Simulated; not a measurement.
Consider the redistribution: `C[O][SnH]([F])[O][SiH3]` + `[F][Ge]([F])([Cl])[SeH]` → `C[O][SnH]([Cl])[O][SiH3]` + `[F][Ge]([F])([F])[SeH]`.

Program: an electronic-structure code. Geometries: PBE0-D4/def2-TZVP. ΔE: electronic, gas phase. CCSD(T)/CBS adds triple-zeta CCSD(T) − MP2 to the extrapolated MP2 energy (def2 sets, frozen cores). Functionals use def2-TZVPP. Elements past krypton have def2 core potentials. For Ge, Se, Sn outer-core shells are correlated without core-valence functions, which leaves a few kJ/mol of doubt a bond. Scalar relativity is left out up to krypton. Each species was taken in one conformer, which may not be the lowest.

```
                   species  PBE0 energy (Eh)
 `C[O][SnH]([F])[O][SiH3]`        -796.19522
 `[F][Ge]([F])([Cl])[SeH]`       -5138.42029
`C[O][SnH]([Cl])[O][SiH3]`       -1156.48002
  `[F][Ge]([F])([F])[SeH]`       -4778.14499
```

Work out ΔE.

ΔE = (-1156.48002) + (-4778.14499) − (-796.19522) − (-5138.42029) = -0.00950 Eh = -24.9 kJ/mol. CCSD(T)/CBS gives -26.5 kJ/mol.

Largest T1 diagnostic among the species: 0.014.

From PBE to PBE0 (25 % exact exchange), in def2-TZVPP and without D4, ΔE moves by −3.9 kJ/mol.

Wall times of runs on species here: PBE0-D4/def2-TZVP relaxation (4 runs), 27 s to 3 min each. They ran on 2 to 4 threads of AMD EPYC 7R13 or Arm Neoverse V2 (where recorded), plus one NVIDIA H100 GPU for 2 of the runs. Some shared hosts and GPUs; development build.
